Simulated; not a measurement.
Values are calculated unless marked as measured or tabulated.
All-electron atom: neutral oganesson in [Rn] 5f14 6d10 7s2 7p6 (a chosen configuration; the ground configuration is not known).

Level of theory: Dirac Kohn-Sham, PBE, spin-unpolarised, spherical densities, point nucleus (a radial shooting solver on a logarithmic mesh with Libxc functionals).

Energy parts (hartree):
| part | energy |
|---|---|
| total | -55198.5181 |
| kinetic | 88813.0625 |
| electron-nucleus | -162344.8631 |
| Hartree | 19126.5764 |
| exchange-correlation | -793.2938 |

Orbitals (lengths in bohr, moments of r in powers of bohr; r(max) is where P^2 peaks; r(90%) holds 90 % of the orbital's charge):
orbital  occ.  eigenvalue (hartree)  r(90%)    r(max)   <1/r>      <r^4>
1s1/2       2             -8263.611  0.0168  0.004349   229.7  4.169e-08
2s1/2       2             -1728.955  0.0583   0.03057   62.84  4.788e-06
2p1/2       2             -1674.087  0.0487   0.01908   62.09  2.450e-06
2p3/2       4             -1124.282  0.0685   0.03247   30.62  9.235e-06
3s1/2       2             -468.8067   0.143   0.08947   21.23  0.0001777
3p1/2       2             -445.3429   0.136   0.08116   20.94  0.0001432
3p3/2       4             -310.8743   0.173    0.1069   12.57  0.0003713
3d3/2       4             -280.2917   0.152   0.08038   12.47  0.0002204
3d5/2       6             -259.3851   0.161   0.08637   11.44  0.0002757
4s1/2       2             -137.9749   0.296    0.1992   8.821   0.003338
4p1/2       2             -126.9985   0.294    0.1940   8.632   0.003215
4p3/2       4             -87.98225   0.359    0.2406   5.819   0.007214
4d3/2       4             -72.91478   0.354    0.2266   5.651   0.006692
4d5/2       6             -67.12366   0.371    0.2378   5.279   0.008013
4f5/2       6             -47.44203   0.350    0.1929   5.074   0.006274
4f7/2       8             -45.70918   0.357    0.1976   4.936   0.006818
5s1/2       2             -38.16814   0.569    0.3948   4.040    0.04655
5p1/2       2             -33.27158   0.582    0.3981   3.896    0.05046
5p3/2       4             -21.66096   0.707    0.4834   2.816     0.1102
5d3/2       4             -15.13321   0.750    0.4952   2.621     0.1382
5d5/2       6             -13.58856   0.785    0.5175   2.467     0.1659
6s1/2       2              -8.18281    1.12    0.7641   1.838     0.6972
6p1/2       2              -6.31368    1.19    0.7966   1.714     0.8840
5f5/2       6              -5.75337   0.902    0.5420   2.137     0.2859
5f7/2       8              -5.39442   0.923    0.5534   2.081     0.3137
6p3/2       4              -3.53783    1.49    0.9838   1.261      2.198
6d3/2       4              -1.43156    1.83     1.119   1.036      4.990
6d5/2       6              -1.17722    1.96     1.181  0.9657      6.514
7s1/2       2              -1.02112    2.55     1.611  0.7447      18.64
7p1/2       2              -0.54145    3.04     1.806  0.6298      37.31
7p3/2       4              -0.20079    4.46     2.462  0.4234      173.1

The highest occupied level is 7p3/2 at -5.464 eV. The density falls to 0.001 e/bohr^3 at r = 4.87 bohr. Summed over all electrons, <r^2> = 98.87 bohr^2, which gives a Langevin (diamagnetic) susceptibility term of -78.3 x 10^-6 cm^3/mol.

Run time: the run behind this took 0.25 s of wall time on one thread (processor not recorded).
